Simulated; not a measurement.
Program: an electronic-structure code. Geometries: PBE0-D4/def2-TZVP. ΔE: electronic, gas phase. CCSD(T)/CBS adds triple-zeta CCSD(T) − MP2 to the extrapolated MP2 energy (def2 sets, frozen cores). DFT in def2-TZVPP. def2 core potentials past Kr. For Hf outer-core shells are correlated without core-valence functions, which leaves a few kJ/mol of doubt a bond. Each species was taken in one conformer, which may not be the lowest.

`[F][Hf]([Cl])([Cl])[Cl]` + `[NH2][AlH][CH2][SiH3]` → `[NH2][Hf]([F])([Cl])[Cl]` + `[SiH3][CH2][AlH][Cl]`  (redistribution)

```csv
level,ΔE (kJ/mol)
B97M-V,19.8
CAM-B3LYP-D4,13.2
r2SCANh,14.0
MP2/def2-SVP,6.9
```

Q: What does CCSD(T)/CBS give? (Estimate.)

A: Computed: +12.4 kJ/mol. The listed levels differ from it by 7.4, 0.8, 1.6, -5.5 kJ/mol.

Q: What do rigid-rotor, harmonic-oscillator terms from PBE0-D4/def2-TZVP frequencies (298.15 K, 1 bar) make of the CCSD(T)/CBS value? (An estimate is asked.)

A: Computed: ΔZPE = -2.8 kJ/mol, ΔH = +10.6 kJ/mol, ΔS = 20 J/(mol·K), ΔG = +4.6 kJ/mol. Modes under 50 cm⁻¹ make the entropy rough.

Largest T1 diagnostic among the species: 0.014.

In def2-TZVPP, CCSD(T) changes the Hartree–Fock value by +3.0 kJ/mol (the triples alone add +1.8 kJ/mol) and MP2 changes it by +3.6 kJ/mol. Leaving LDA and LC-ωPBE aside and taking each functional with its dispersion term where it has one, the values, not all of them listed here, spread over 8.8 kJ/mol, from ωB97X-V to B97M-V. LDA lies +4.0 kJ/mol from PBE without D4. At CCSD(T), def2-SVP lies −4.5 kJ/mol from the extrapolated value and def2-TZVPP +0.1 kJ/mol.

CCSD(T)/CBS has its own doubt, a few kJ/mol and more with outer-core shells, so smaller differences from it don't rank the levels.

Wall times of runs on species here (5 to 12 atoms): PBE0-D4/def2-TZVPP single point (4 runs), 2.1 to 8.5 s each; LC-wPBE/def2-TZVPP single point (2 runs), 3.5 to 7 s each; wB97X-V/def2-TZVPP single point (4 runs), 5.5 to 20 s each; PBE0-D4/def2-TZVP vibrational analysis (4 runs), 56 s to 5.2 min each. They ran on 2 to 4 threads of various AMD EPYC and Intel Xeon processors. The hosts were shared, so the times are rough. The program was a development build.
